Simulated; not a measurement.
Values are calculated unless marked as measured or tabulated.
Ionisation ladder of thorium, from Th LXVII to Th LXXXVIII. Each ion is in the ground configuration listed by NIST, and IE = E(next ion) - E(this ion). Level of theory: non-relativistic Kohn-Sham, PBE, spin-polarised, spherical densities, point nucleus; open shells are filled with parallel spins first (spin-orbit coupling, left out, can overturn this in heavy ions); relativity is left out, which matters for an element this heavy (a radial shooting solver on a logarithmic mesh with Libxc functionals).

species      configuration  E (hartree)  IE, Delta-SCF (eV)  IE, NIST (eV)    kind  error (eV)
Th LXVII          [Ar] 3d6  -20024.9708              7646.7           7650  theory        -3.3
Th LXVIII         [Ar] 3d5  -19743.9591              7857.6           7810  theory       +47.6
Th LXIX           [Ar] 3d4  -19455.1981              8026.3           8180  theory      -153.7
Th LXX            [Ar] 3d3  -19160.2369              8195.7           8350  theory      -154.3
Th LXXI           [Ar] 3d2  -18859.0489              8365.7           8550  theory      -184.3
Th LXXII          [Ar] 3d1  -18551.6153              8535.9           8720  theory      -184.1
Th LXXIII             [Ar]  -18237.9279              8998.8           9220  theory      -221.2
Th LXXIV      [Ne] 3s2 3p5  -17907.2268              9142.6           9370  theory      -227.4
Th LXXV       [Ne] 3s2 3p4  -17571.2410              9284.0           9540  theory      -256.0
Th LXXVI      [Ne] 3s2 3p3  -17230.0598              9471.1           9690  theory      -218.9
Th LXXVII     [Ne] 3s2 3p2  -16882.0033              9617.4          10790  theory     -1172.6
Th LXXVIII    [Ne] 3s2 3p1  -16528.5695              9761.2          10970  theory     -1208.8
Th LXXIX          [Ne] 3s2  -16169.8514             10058.9          11340  theory     -1281.1
Th LXXX           [Ne] 3s1  -15800.1935             10209.9          11510  theory     -1300.1
Th LXXXI              [Ne]  -15424.9883               23659          24060  theory      -401.1
Th LXXXII     [He] 2s2 2p5  -14555.5411               24042          24480  theory      -438.3
Th LXXXIII    [He] 2s2 2p4  -13672.0265               24417          24940  theory      -523.3
Th LXXXIV     [He] 2s2 2p3  -12774.7285               24926          25360  theory      -434.3
Th LXXXV      [He] 2s2 2p2  -11858.7260               25317          29410  theory     -4093.0
Th LXXXVI     [He] 2s2 2p1  -10928.3449               25700          29970  theory     -4269.9
Th LXXXVII        [He] 2s2   -9983.8821               26230          30680  theory     -4450.2
Th LXXXVIII       [He] 2s1   -9019.9554               26591          31123  theory     -4531.5

Reference values: NIST Atomic Spectra Database (exp. = measured, semi-emp. = semi-empirical, theory = theoretical value adopted there). Errors are taken from the NIST values before rounding. The ionisation energy per charge of the ion left behind rises most, in proportion, at Th LXXXI ([Ne]), from 127.62 to 292.08 eV. Relativity is left out here, which matters for elements this heavy. Open shells are spherical and high-spin; term and fine-structure splittings are not resolved.

Time and hardware: 23 timed runs behind this needed 0.03 to 0.09 s of wall time each (median 0.07 s), on one thread (processor not recorded).
